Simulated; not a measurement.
Pt2+, configuration [Kr] 4d10 4f14 5s2 5p5 5d8 6p1 (not the ground configuration). Calculated with a radial shooting solver on a logarithmic mesh with Libxc functionals: scalar-relativistic Kohn-Sham, SCAN, spin-polarised, spherical densities, finite nucleus; open shells are filled with parallel spins first (spin-orbit coupling, left out, can overturn this in heavy ions); meta-GGA in the generalised Kohn-Sham scheme; Fermi nuclear charge, rms radius 5.427 fm.

Radial electron density D(r) = 4 pi r^2 rho(r):

r (bohr)  D(r) (e/bohr)   spin D(r)
0.002554          35.83   -0.000425
0.002973          43.06   -0.000446
0.003461          51.20   -0.000423
0.00403           60.11   -0.000320
0.004691          69.55  -0.0000810
0.005461          79.14    0.000380
0.006358          88.35     0.00119
0.007401          96.52     0.00254
0.008616          102.9     0.00468
0.01003           106.8     0.00794
0.01177           107.9      0.0131
0.0137            106.0      0.0200
0.01595           102.2      0.0295
0.01857           98.01      0.0416
0.02162           95.61      0.0563
0.02517           97.27      0.0725
0.0293            104.4      0.0882
0.03411           116.5       0.101
0.03971           130.6       0.107
0.04623           142.1       0.105
0.05382           145.8       0.100
0.06266           139.9       0.101
0.07294           127.3       0.123
0.0856            115.5       0.182
0.09965           113.6       0.261
0.116             122.0       0.326
0.1351            132.8       0.317
0.1572            133.5       0.204
0.183             117.9      0.0446
0.2131            93.39     -0.0135
0.2481            75.58       0.151
0.2888            73.81       0.491
0.3362            82.44       0.756
0.3914            86.96       0.673
0.4556            78.02       0.281
0.5304            59.13     -0.0269
0.6225            39.56       0.244
0.7246            27.84        1.06
0.8436            22.18        2.08
0.9821            18.99        2.85
1.143             15.66        2.97
1.331             11.71        2.48
1.549             7.907        1.78
1.804             4.936        1.25
2.1               2.909       0.913
2.445             1.664       0.706
2.846            0.9437       0.545
3.313            0.5225       0.384
3.888            0.2572       0.221
4.526            0.1119       0.104
5.269           0.03893      0.0378
6.134           0.01023      0.0101
7.141          0.001929     0.00192
8.314         0.0002484    0.000248

D(r) has 4 maxima, at r = 0.0114, 0.0530, 0.147, 0.385 bohr, and minima at 0.0221, 0.0950, 0.271 bohr, inside which lie 1.89, 11.05, 29.94 electrons.

The calculation behind this took 0.25 s of wall time on one thread (processor not recorded).
